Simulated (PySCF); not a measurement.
H₃O₄Si, SMILES O[Si](O)([O])O (connectivity only; charge and spin as stated), charge -1, multiplicity 1. Heavy atoms are numbered as in [O:1][Si:2]([OH:3])([OH:4])[OH:5]. Hydrogens are named by the atom that carries them.

Geometry: B3LYP-D3(BJ)/def2-SVPD. The spin state was assumed, not searched. The isomer is the one that the SMILES or the coordinates give; other isomers of the formula were not compared. The values are those of a single conformer.

All values below come from PySCF with PBE/def2-SVPD.

Atomic charges (e), one atom of each kind:

```json
[
 {"atom": "O1", "meta-Löwdin": "(withheld)", "IAO": "-1.03"},
 {"atom": "Si2", "meta-Löwdin": "(withheld)", "IAO": "1.47"},
 {"atom": "O3 (OH)", "meta-Löwdin": "(withheld)", "IAO": "-0.82"},
 {"atom": "H on O3", "meta-Löwdin": "(withheld)", "IAO": "0.35"}
]
```

### Question
Complete the blanks. (An estimate is asked for; the answer gives what the named calculation found.)

### Answer

- O1, meta-Löwdin: -0.99
- Si2, meta-Löwdin: 1.38
- O3 (OH), meta-Löwdin: -0.78
- H on O3, meta-Löwdin: 0.31
